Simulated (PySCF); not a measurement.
Isomers of C7H13ClOSi, mass 176.042 u with the commonest isotopes. Level of theory: PBE0/pcSseg-1 in PySCF (dipole) on a GFN2-xTB geometry, gas phase. One conformer each, none proved a minimum here; rigid rotors.

Question: Order these by out-of-plane moment Σ m c² = (Ia + Ib − Ic)/2, largest first.
A. `[CH3:1][C:2]([CH3:3])=[C:4]([CH:5]=[O:6])[CH2:7][SiH2:8][CH2:9][Cl:10]` with C2–C4–C5–O6 -179°, C2–C4–C7–Si8 177°, C4–C7–Si8–C9 -177°, C7–Si8–C9–Cl10 61°
B. `[CH2:1]=[C:2]([CH3:3])/[C:4](=[CH:5]/[O:6][SiH3:7])[C@@H:8]([CH3:9])[Cl:10]` with C1–C2–C4–C5 148°, C4–C5–O6–Si7 175°, C2–C4–C8–C9 -46°
C. `[CH2:1]=[CH:2][CH2:3][C@@H:4]1[CH2:5][C@@:6]1([Cl:7])[CH2:8][O:9][SiH3:10]` with C1–C2–C3–C4 117°, C2–C3–C4–C5 156°, C5–C6–C8–O9 35°, C6–C8–O9–Si10 -178°
D. `[CH3:1][C:2]([CH3:3])=[C:4]([CH:5]=[O:6])[C@H:7]([CH3:8])[SiH2:9][Cl:10]` with C2–C4–C5–O6 -166°, C2–C4–C7–C8 -100°, C4–C7–Si9–Cl10 -41°
E. `[CH3:1][CH2:2]/[C:3]([CH3:4])=[C:5](\[CH:6]=[O:7])[CH2:8][SiH2:9][Cl:10]` with C1–C2–C3–C4 90°, C3–C5–C6–O7 176°, C3–C5–C8–Si9 -174°, C5–C8–Si9–Cl10 176°

Answer: D (155.80 u·Å²), C (99.71 u·Å²), B (85.83 u·Å²), E (37.68 u·Å²), A (35.58 u·Å²).

Question: Order these by dipole moment, smallest first.
A. `[CH3:1][C:2]([CH3:3])=[C:4]([CH:5]=[O:6])[C@H:7]([CH3:8])[SiH2:9][Cl:10]` with C2–C4–C5–O6 -166°, C2–C4–C7–C8 -100°, C4–C7–Si9–Cl10 -41°
B. `[CH2:1]=[C:2]([CH3:3])/[C:4](=[CH:5]/[O:6][SiH3:7])[C@@H:8]([CH3:9])[Cl:10]` with C1–C2–C4–C5 148°, C4–C5–O6–Si7 175°, C2–C4–C8–C9 -46°
C. `[CH2:1]=[CH:2][CH2:3][C@@H:4]1[CH2:5][C@@:6]1([Cl:7])[CH2:8][O:9][SiH3:10]` with C1–C2–C3–C4 117°, C2–C3–C4–C5 156°, C5–C6–C8–O9 35°, C6–C8–O9–Si10 -178°
D. `[CH3:1][CH2:2]/[C:3]([CH3:4])=[C:5](\[CH:6]=[O:7])[CH2:8][SiH2:9][Cl:10]` with C1–C2–C3–C4 90°, C3–C5–C6–O7 176°, C3–C5–C8–Si9 -174°, C5–C8–Si9–Cl10 176°
E. `[CH3:1][C:2]([CH3:3])=[C:4]([CH:5]=[O:6])[CH2:7][SiH2:8][CH2:9][Cl:10]` with C2–C4–C5–O6 -179°, C2–C4–C7–Si8 177°, C4–C7–Si8–C9 -177°, C7–Si8–C9–Cl10 61°

Answer: C (1.48 D), B (3.21 D), A (5.22 D), E (5.82 D), D (7.46 D).

Question: Order these by rotational constant A, smallest first.
A. `[CH3:1][C:2]([CH3:3])=[C:4]([CH:5]=[O:6])[C@H:7]([CH3:8])[SiH2:9][Cl:10]` with C2–C4–C5–O6 -166°, C2–C4–C7–C8 -100°, C4–C7–Si9–Cl10 -41°
B. `[CH3:1][CH2:2]/[C:3]([CH3:4])=[C:5](\[CH:6]=[O:7])[CH2:8][SiH2:9][Cl:10]` with C1–C2–C3–C4 90°, C3–C5–C6–O7 176°, C3–C5–C8–Si9 -174°, C5–C8–Si9–Cl10 176°
C. `[CH2:1]=[CH:2][CH2:3][C@@H:4]1[CH2:5][C@@:6]1([Cl:7])[CH2:8][O:9][SiH3:10]` with C1–C2–C3–C4 117°, C2–C3–C4–C5 156°, C5–C6–C8–O9 35°, C6–C8–O9–Si10 -178°
D. `[CH3:1][C:2]([CH3:3])=[C:4]([CH:5]=[O:6])[CH2:7][SiH2:8][CH2:9][Cl:10]` with C2–C4–C5–O6 -179°, C2–C4–C7–Si8 177°, C4–C7–Si8–C9 -177°, C7–Si8–C9–Cl10 61°
E. `[CH2:1]=[C:2]([CH3:3])/[C:4](=[CH:5]/[O:6][SiH3:7])[C@@H:8]([CH3:9])[Cl:10]` with C1–C2–C4–C5 148°, C4–C5–O6–Si7 175°, C2–C4–C8–C9 -46°

Answer: E (1160 MHz), C (1245 MHz), A (1293 MHz), D (1520 MHz), B (1912 MHz).

```csv
SMILES,point group,Ia (u·Å²),Ib (u·Å²),Ic (u·Å²),κ,μa (D),μb (D),μc (D)
CC(C)=C(C=O)C[SiH2]CCl,C1,332.58,994.85,1256.26,-0.81,5.45,1.69,1.14
C=CC[C@@H]1C[C@@]1(Cl)CO[SiH3],C1,405.92,943.25,1149.74,-0.76,1.30,0.67,0.22
CC/C(C)=C(\C=O)C[SiH2]Cl,C1,264.34,1103.49,1292.47,-0.91,7.36,1.06,0.50
C=C(C)/C(=C/O[SiH3])[C@@H](C)Cl,C1,435.61,815.31,1079.27,-0.56,2.16,2.09,1.12
CC(C)=C(C=O)[C@H](C)[SiH2]Cl,C1,390.87,723.07,802.34,-0.79,5.13,0.74,0.64
```

Run times: 5 timed runs behind this (PBE0/pcSseg-1 NMR shielding; inputs of 23 atoms) took 79 s to 2.5 min of wall time each (median 1.9 min), on one thread of Arm Neoverse N1 or Arm Neoverse V1. The hosts were shared, so the times are rough.
